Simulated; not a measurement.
The gradient vanishes at this geometry of CrH4.

```xyz
5

Cr     0.0003    -0.0004    -0.0005
H     -0.0179    -0.0057     1.5961
H      1.5119    -0.0191    -0.5156
H     -0.7281     1.3162    -0.5349
H     -0.7661    -1.2910    -0.5453
```
Charge 0, spin multiplicity 3.

Question: A frequency calculation with PBE/def2-TZVP, unrestricted as run follows. What does it show?

Answer: Minimum. Vibrational wavenumbers (cm⁻¹): 518, 519, 519, 690, 690, 1793, 1794, 1794, 1796. No other multiplicity that converged ends lower. At this point <S²> = 2.09.
